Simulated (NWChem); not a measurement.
```tsv
	SMILES	formula	geometry optimised at
A	[Ga]([Cl])([OH])[OH]	GaH2O2Cl	PBE0/def2-SVP
B	[SH][SnH]	SnH2S, singlet	PBE0/def2-SVP
C	OB(Cl)O	BH2O2Cl	PBE0/def2-SVP
D	[Bi]([OH])([Cl])[OH]	BiH2O2Cl	PBE0/def2-SVP
```

### Question
Rank by lowest singlet excitation energy, lowest first, as NWChem gives it at PBE/def2-SVPD, TDA; def2 core potentials past Kr. Flexible species stand in one conformer each, which need not be the lowest.

### Answer
B (2.99 eV), D (4.63 eV), A (5.39 eV), C (6.90 eV)
